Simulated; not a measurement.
**Relative stability**

The two ends of one reaction step of CH9FSi2, singlet (PBE0-D4/def2-TZVP).

A:

Si1  (-0.732, -0.457, 0.104)
C2  (-0.579, 0.973, 1.301)
H3  (-2.143, -0.917, -0.016)
H4  (0.015, -1.644, 0.651)
Si5  (0.143, 0.024, -2.011)
H6  (1.568, -1.282, 1.251)
F7  (2.378, -0.902, 1.501)
H8  (-1.120, 1.845, 0.927)
H9  (0.469, 1.248, 1.436)
H10  (-0.992, 0.707, 2.277)
H11  (-0.606, 1.159, -2.617)
H12  (0.022, -1.159, -2.905)
H13  (1.576, 0.403, -1.899)
(Å)

B:

```tsv
atom	x (Å)	y (Å)	z (Å)
Si1	0.0466	-1.7450	-0.2792
C2	-0.2993	1.5870	1.8335
H3	-1.2562	-1.5624	0.4115
H4	0.1398	-3.1470	-0.7653
Si5	0.3064	-0.2256	-2.0429
H6	0.5155	0.8662	1.8961
F7	1.2138	-1.5323	0.8058
H8	-0.1381	2.2486	0.9827
H9	-0.3334	2.1765	2.7494
H10	-1.2449	1.0590	1.7098
H11	0.2182	1.1769	-1.5601
H12	-0.7846	-0.4701	-3.0259
H13	1.6163	-0.4317	-2.7155
```

Computed with an electronic-structure code (basis: def2-TZVPP); correlated methods freeze the cores. B3LYP uses VWN-RPA correlation.

**Question.** Which structure is lower at CCSD(T), and by how much? (To be estimated.)

**Answer.** Computed: B, by 120.6 kJ/mol (electronic energy, against the other). By their contacts, A is a complex of CH₈Si₂ ([CH3][SiH2][SiH3]) + HF and B is a complex of Si₂H₅F ([F][SiH2][SiH3]) + CH₄.

All methods give the same order:

```csv
method,E(B) − E(A) (kJ/mol)
SPW92,-98.5
PBE-D4,-107.8
BLYP-D4,-123.6
r2SCAN-D4,-121.3
B97M-V,-127.4
PBE0-D4,-111.0
B3LYP-D4,-125.9
r2SCAN0-D4,-120.8
BHLYP-D4,-132.7
CAM-B3LYP-D4,-129.6
wB97X-V,-123.6
wB97M-V,-121.4
B2PLYP,-128.3
PBE-QIDH,-116.5
RPA on PBE,-124.2
HF,-151.2
MP2,-119.7
CCSD,-124.6
CCSD(T),-120.6
```

T1 diagnostic: at most 0.012.

Labels in which every atom is bracketed show which atoms are joined, not bond orders.

For scale, one of the runs: CCSD(T)/def2-TZVPP, 272 basis functions, launched by `dft run in.yaml --threads 8 --pin off --events-out ev --progress --plain --max-ram 19148MiB`. The run took 20 s on 8 CPU threads of an Intel Xeon 6975P-C (shared host), with 7.5 GiB of host memory at its peak.
